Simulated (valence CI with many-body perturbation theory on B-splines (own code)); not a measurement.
## Energy levels of Fm⁶⁹⁺

Level of theory: relativistic CI+MBPT: three valence electrons over a frozen Dirac-Fock core [Ar] 3d10, a basis of 11 s, 11 p, 10 d, 8 f, 5 g, 2 h functions for each j, with the one-electron correlation potential Σ1, the two-electron term Σ2, the three-electron term Σ3, Breit, model QED; selected CI, second order for the rest, scaled by the run's own slope (own B-spline code, finite nucleus).

The last digits are not significant, and no measured levels were compared; by estimate large intervals hold to a few tenths of a per cent, small ones and those within an open d or f shell to about a per cent.

Levels 46 to 90 of 181, with energies above the lowest level, (4s^2 4p1/2) J=1/2. "Leading %" is the weight of the configuration and term that name the level; weights of strongly mixed levels are sums over their largest components and can fall short. In the jj column 3d3/2^4 stands for four electrons in 3d with j = 3/2. Lifetimes count E1, E2, E3, M1 and M2 decay at the calculated energies, and are blank where another channel may lead or the interval is too uncertain; long ones can be off by a factor of two.

```
No.  Configuration  Term     J  E (Ry)  Leading %  Second component  Lifetime                 Leading jj
 46          4p²4f   ²F°   7/2  110.24         37    17 % 4p²4f ⁴F°   1.45 ps       4p1/2^2 4f7/2 (99 %)
 47         4s4p4d   ²D°   5/2  111.07         45   40 % 4s4p4d ⁴P°    378 fs      4s 4p3/2 4d5/2 (99 %)
 48         4s4p4d   ²F°   7/2  111.63         54   35 % 4s4p4d ⁴D°    430 fs      4s 4p3/2 4d5/2 (98 %)
 49         4s4p4d   ²D°   3/2  111.78         44   38 % 4s4p4d ²P°    409 fs      4s 4p3/2 4d5/2 (96 %)
 50         4s4p4d   ²F°   7/2  112.53         64   27 % 4s4p4d ⁴D°    104 fs      4s 4p3/2 4d5/2 (99 %)
 51         4s4p4d   ²P°   1/2  113.02         83    8 % 4s4p4d ⁴D°    501 fs      4s 4p3/2 4d5/2 (98 %)
 52         4s4p4d   ²P°   3/2  113.46         73   10 % 4s4p4d ⁴P°   98.1 fs      4s 4p3/2 4d5/2 (99 %)
 53         4s4p4d   ²D°   5/2  113.81         61   23 % 4s4p4d ²F°   93.7 fs      4s 4p3/2 4d5/2 (98 %)
 54          4p²4d    ²F   5/2  116.19         49     40 % 4p²4d ⁴F    188 fs   4p1/2 4p3/2 4d3/2 (97 %)
 55          4p²4d    ⁴F   3/2  116.45         41     25 % 4p²4d ⁴D    136 fs   4p1/2 4p3/2 4d3/2 (99 %)
 56          4p²4d    ⁴D   1/2  116.50         81     16 % 4p²4d ²P    135 fs  4p1/2 4p3/2 4d3/2 (100 %)
 57          4p²4d    ²G   7/2  116.96         55     25 % 4p²4d ²F    140 fs   4p1/2 4p3/2 4d3/2 (98 %)
 58          4p²4d    ²D   3/2  118.38         41     27 % 4p²4d ²P   55.4 fs   4p1/2 4p3/2 4d3/2 (96 %)
 59          4p²4d    ²D   5/2  118.50         36     17 % 4p²4d ⁴F   58.9 fs   4p1/2 4p3/2 4d3/2 (95 %)
 60          4p²4d    ²P   1/2  118.58         37     34 % 4p²4d ⁴P   63.0 fs   4p1/2 4p3/2 4d3/2 (95 %)
 61          4s4d²    ⁴F   3/2  122.69         74     21 % 4s4d² ²D   50.1 fs          4s 4d3/2^2 (96 %)
 62          4s4d²    ⁴F   5/2  123.44         40     26 % 4s4d² ²D   44.9 fs          4s 4d3/2^2 (92 %)
 63          4p²4d    ⁴D   7/2  123.62         49     34 % 4p²4d ⁴F    146 fs   4p1/2 4p3/2 4d5/2 (99 %)
 64          4p²4d    ²G   9/2  123.98         62     33 % 4p²4d ⁴F    228 fs   4p1/2 4p3/2 4d5/2 (95 %)
 65          4s4d²    ⁴P   1/2  124.20         52     32 % 4s4d² ²S   46.5 fs          4s 4d3/2^2 (94 %)
 66          4p²4d    ²P   3/2  124.35         50     22 % 4p²4d ⁴P    146 fs   4p1/2 4p3/2 4d5/2 (98 %)
 67          4p²4d    ²D   5/2  124.51         39     26 % 4p²4d ²F    145 fs   4p1/2 4p3/2 4d5/2 (94 %)
 68          4p²4d    ⁴P   5/2  125.51         43     28 % 4p²4d ²D    122 fs   4p1/2 4p3/2 4d5/2 (97 %)
 69          4p²4d    ²F   7/2  125.54         63     18 % 4p²4d ⁴F    158 fs   4p1/2 4p3/2 4d5/2 (93 %)
 70          4p²4d    ²D   3/2  125.97         60     18 % 4p²4d ²P    140 fs   4p1/2 4p3/2 4d5/2 (95 %)
 71          4p²4d    ²P   1/2  125.99         53     38 % 4p²4d ²S    171 fs   4p1/2 4p3/2 4d5/2 (95 %)
 72          4s4d²    ⁴F   7/2  129.29         49    13 % 4s4p4f ⁴F    147 fs      4s 4d3/2 4d5/2 (62 %)
 73          4s4d²    ⁴F   5/2  129.54         35     17 % 4s4d² ⁴P    135 fs      4s 4d3/2 4d5/2 (67 %)
 74          4s4d²    ²G   9/2  129.67         38    24 % 4s4p4f ⁴G    146 fs      4s 4d3/2 4d5/2 (50 %)
 75          4s4d²    ⁴P   3/2  129.99         65     11 % 4s4d² ²D    110 fs      4s 4d3/2 4d5/2 (83 %)
 76          4s4d²    ²G   7/2  130.41         36     19 % 4s4d² ²F   92.8 fs      4s 4d3/2 4d5/2 (71 %)
 77         4s4p4f    ⁴D   3/2  130.51         43     23 % 4s4d² ⁴P    227 fs      4s 4p3/2 4f5/2 (70 %)
 78         4s4p4f    ⁴F   5/2  130.58         27     22 % 4s4d² ⁴P    164 fs      4s 4p3/2 4f5/2 (58 %)
 79         4s4p4f    ⁴F   7/2  130.68         30     19 % 4s4d² ⁴F    179 fs      4s 4p3/2 4f5/2 (64 %)
 80         4s4p4f    ⁴D   1/2  130.72         99                      940 fs      4s 4p3/2 4f5/2 (99 %)
 81          4s4d²    ²F   5/2  130.96         48     12 % 4s4d² ⁴F   87.6 fs      4s 4d3/2 4d5/2 (74 %)
 82          4s4d²    ²P   3/2  131.32         34     22 % 4s4d² ²D   94.0 fs      4s 4d3/2 4d5/2 (73 %)
 83         4s4p4f    ⁴F   9/2  131.56         31    29 % 4s4p4f ⁴G    172 fs      4s 4p3/2 4f5/2 (36 %)
 84          4s4d²    ²P   1/2  131.67         64     28 % 4s4d² ⁴P   72.6 fs      4s 4d3/2 4d5/2 (93 %)
 85         4s4p4f    ²F   5/2  132.13         54    20 % 4s4p4f ⁴D    103 fs      4s 4p3/2 4f5/2 (75 %)
 86         4s4p4f    ⁴G  11/2  132.36        100                     1.69 ps     4s 4p3/2 4f7/2 (100 %)
 87         4s4p4f    ²F   7/2  132.56         42    20 % 4s4p4f ⁴D    422 fs      4s 4p3/2 4f7/2 (80 %)
 88         4s4p4f    ²D   3/2  132.66         65    18 % 4s4p4f ⁴F   91.6 fs      4s 4p3/2 4f5/2 (91 %)
 89         4s4p4f    ²G   9/2  132.82         47    33 % 4s4p4f ⁴F    578 fs      4s 4p3/2 4f7/2 (66 %)
 90         4s4p4f    ²G   7/2  133.17         31     15 % 4s4d² ²G    108 fs      4s 4p3/2 4f5/2 (54 %)
```

Timing: the run behind this needed 2.3 min of wall time on one thread of Intel Xeon Platinum 8259CL (Skylake/Cascade Lake). The host was shared, so the time is rough.
